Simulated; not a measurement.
Results of a calculation; reference values are marked as such.
Fm I, 100 electrons, occupied as [Rn] 5f12 7s2. Code: a radial shooting solver on a logarithmic mesh with Libxc functionals. Model: Dirac Kohn-Sham, LDA (Slater exchange, Perdew-Wang correlation), spin-unpolarised, spherical densities, finite nucleus; open shells are shared between the two j in proportion to 2j + 1; Fermi nuclear charge, rms radius 5.89 fm (estimated from 0.836 A^(1/3) + 0.57 fm).

Spin-orbit splittings of the eigenvalues, e(l+1/2) - e(l-1/2), with zeta = 2 splitting/(2l+1) and mean radii in bohr:

| shell | occ. | splitting (eV) | zeta (eV) | <r> j=l-1/2 | <r> j=l+1/2 |
|---|---|---|---|---|---|
| 2p | 6 | 5840 | 3893 | 0.03952 | 0.05090 |
| 3p | 6 | 1375 | 916.4 | 0.1209 | 0.1412 |
| 3d | 10 | 264.4 | 105.7 | 0.1211 | 0.1270 |
| 4p | 6 | 373.4 | 248.9 | 0.2761 | 0.3150 |
| 4d | 10 | 66.32 | 26.53 | 0.3086 | 0.3197 |
| 4f | 14 | 18.42 | 5.264 | 0.3023 | 0.3076 |
| 5p | 6 | 97.33 | 64.89 | 0.5837 | 0.6657 |
| 5d | 10 | 14.38 | 5.753 | 0.7278 | 0.7560 |
| 5f | 12 | 1.962 | 0.5605 | 1.104 | 1.156 |
| 6p | 6 | 14.68 | 9.788 | 1.402 | 1.699 |

Cost: the run behind this took 0.17 s of wall time on one thread (processor not recorded).
